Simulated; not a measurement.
C3H7BO can be A, `BC1(O)CC1`, or B, `CB/C=C/O`.

Gas-phase electronic energies from the program, PBE0-D4/def2-TZVP geometries. CCSD(T)/CBS is the MP2 limit (def2-TZVPP, def2-QZVPP) plus CCSD(T) − MP2 in def2-TZVPP, frozen cores. DFT in def2-TZVPP. B3LYP here is the variant with VWN-RPA as its local correlation; programs differ in this. Each species was taken in one conformer, which may not be the lowest.

A:

```xyz
12

B     0.348    1.186   -0.565
C    -0.187    0.354    0.564
O    -1.482    0.389    0.992
C     0.484   -0.922    0.826
C     0.101   -0.778   -0.632
H    -0.433    1.888   -1.150
H     1.521    1.271   -0.771
H    -1.898    1.161    0.595
H    -0.071   -1.634    1.426
H     1.550   -0.896    1.018
H     0.908   -0.812   -1.352
H    -0.840   -1.208   -0.948
```

B:

Z-matrix (Å, degrees):
```
C
B 1 1.568
H 1 1.092 2 117.2
H 1 1.097 2 109.3 3 123.0
H 1 1.097 2 109.2 3 -123.0
C 2 1.524 1 125.6 3 0.1
H 2 1.203 1 116.6 3 -179.9
C 6 1.341 2 121.7 1 -0.0
H 6 1.088 2 121.9 1 180.0
O 8 1.341 6 123.0 2 180.0
H 8 1.088 6 121.6 2 -0.0
H 10 0.961 8 110.3 6 180.0
```

**Question.** Which is lower in electronic energy at CCSD(T)/CBS, and by how much? (An estimate is asked.)

**Answer.** The calculation gave: B, by 102.9 kJ/mol.

**Question.** Give E(B) − E(A) in kJ/mol with MP2/def2-TZVPP, CCSD/def2-TZVPP, ωB97M-V, B3LYP-D4, r2SCAN-D4, PBE-D4, B3LYP. (Best estimate.)

**Answer.** Computed: MP2/def2-TZVPP -90.2, CCSD/def2-TZVPP -106.4, ωB97M-V -98.7, B3LYP-D4 -121.6, r2SCAN-D4 -102.2, PBE-D4 -96.9, B3LYP -125.2. None reverses the order clearly.

Largest T1 diagnostic: 0.013.

From PBE to PBE0 (25 % exact exchange), in def2-TZVPP and without D4, E(B) − E(A) moves by +3.7 kJ/mol. In def2-TZVPP, CCSD(T) changes the Hartree–Fock value by +41.7 kJ/mol (the triples alone add +4.6 kJ/mol) and MP2 changes it by +53.3 kJ/mol.

Wall times of runs on species here (12 atoms): PBE0-D4/def2-TZVPP single point (2 runs), 1.2 to 2.5 s each; B3LYP-D4/def2-TZVPP single point (2 runs), 2 to 4.1 s each; r2SCAN-D4/def2-TZVPP single point (2 runs), 1.9 to 4.5 s each; wB97M-V/def2-TZVPP single point (2 runs), 4.3 to 10 s each; PBE0-D4/def2-TZVP relaxation (2 runs), 13 to 40 s each; CCSD(T)/def2-TZVPP single point (2 runs), 35 s to 2.2 min each. They ran on 4 threads of Arm Neoverse V1 or Intel Xeon 6975P-C. The hosts were shared, and the program was a development build.
